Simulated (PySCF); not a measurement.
Al(Me)2(OH)(OH2) (C2H9AlO2), SMILES O.[CH3][Al]([CH3])[OH] (of its parts, which are bonded in the computed structure), neutral, multiplicity 1. Atoms are numbered in the order given.

```xyz
14

Al     0.1983    -0.0969    -0.1350
C      1.2253     1.5469    -0.4709
H      1.9560     1.3970    -1.2860
H      1.8091     1.8738     0.4086
H      0.5847     2.3923    -0.7800
C      1.0371    -1.7200     0.5840
H      1.7036    -1.4932     1.4348
H      1.6602    -2.2278    -0.1744
H      0.2941    -2.4567     0.9358
O     -1.2537    -0.3032    -1.1369
H     -1.4556    -1.0627    -1.6895
O     -1.1999     0.5542     1.1891
H     -1.8678     0.3542     0.4843
H     -1.2077     1.5137     1.3246
```

The structure is a stationary point at B3LYP-D3(BJ)/def2-SVP. The structure was generated by enumeration; whether it is a known compound was not checked. One conformer was computed; it need not be the lowest.

Two levels are set side by side: PBE/pcSseg-1 (PySCF) and PBE0/pcSseg-1 (PySCF). GIAO shifts against H2O (¹⁷O), TMS (¹H), TMS (¹³C) at the same level; non-relativistic, no solvent, atoms listed together averaged. Differences are taken from unrounded values.

```tsv
quantity	PBE
δ(¹³C) of C2, C6 (ppm)	-11.0
δ(¹⁷O) of O10 (ppm)	50.6
δ(¹H) of H11 (ppm)	1.50
δ(¹⁷O) of O12 (ppm)	69.5
```

**Question.** These are the PBE values. What does PBE0 give? (The exact figures need the calculation; the answer reports its results.)

**Answer.** 
| quantity | PBE0 | PBE minus PBE0 |
|---|---|---|
| δ(¹³C) of C2, C6 (ppm) | -10.4 | -0.6 |
| δ(¹⁷O) of O10 (ppm) | 41.4 | 9.3 |
| δ(¹H) of H11 (ppm) | 1.47 | 0.03 |
| δ(¹⁷O) of O12 (ppm) | 62.7 | 6.8 |

Rough cost on one machine, each run with all the roots and properties that it gave: PBE0 against PBE within a factor of 2.
